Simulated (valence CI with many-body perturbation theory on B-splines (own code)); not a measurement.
## Cm33+ in brief

Level of theory: valence CI with perturbative core correlation (CI+MBPT): three valence electrons over a frozen Dirac-Fock core [Kr] 4d10 4f14, a basis of 11 s, 11 p, 9 d, 7 f, 5 g, 2 h, 1 i functions for each j, with the one-electron correlation potential Σ1, the two-electron term Σ2, the three-electron term Σ3, Breit, model QED; selected CI, second order for the rest (own B-spline code, finite nucleus).

No measured spectrum was set against this ion. As an estimate, large intervals hold to a few tenths of a per cent, small ones and those within an open d or f shell to about a per cent. The list stops below the first excitations out of the core.

Levels are named by their leading jj configuration (3d3/2^4 stands for four electrons in 3d with j = 3/2), which in mixed levels can hold well under half, so a name can repeat and another be missing.

Rates and lifetimes use the calculated energies. Strong lines usually hold to 10 to 20 %, long lifetimes can be off by a factor of two.

What is the ground level?

(5s^2 5p1/2) J=1/2, composition 100 % 5s²5p ²P°, g = 0.661.

Name the longest-lived excited levels whose lifetime is computed, and their main decay.

(5s^2 5p3/2) J=3/2 at 95.43 eV lives 154 ns, mostly by M1 to (5s^2 5p1/2) J=1/2.

How well does LS coupling describe the low levels?

Among the lowest 7 levels the leading LS term, summed over configurations, holds 77 % on average. For single configurations the figures are 76 % in LS and 99 % in jj coupling. Terms mix most in the J = 1/2 level at 75.65 eV, where the leading one holds 53 %.

Among levels below 208.60 eV, which E1 lines absorb most strongly from the ground level?

to (5s 5p1/2 5p3/2) J=3/2 at 7.077 nm, f = 0.748; to (5s 5p1/2 5p3/2) J=1/2 at 7.045 nm, f = 0.604; to (5s 5p1/2^2) J=1/2 at 16.39 nm, f = 0.127.

What is the ionisation energy?

1180.7 eV; NIST lists 1180 ± 60 eV (theoretical).

Where does the other parity begin?

At (5s 5p1/2^2) J=1/2, 75.65 eV.

Timing: the run behind this took 99 s (wall time) on one thread of Intel Xeon Platinum 8375C (Ice Lake). The host was shared with other jobs, which can slow a run.
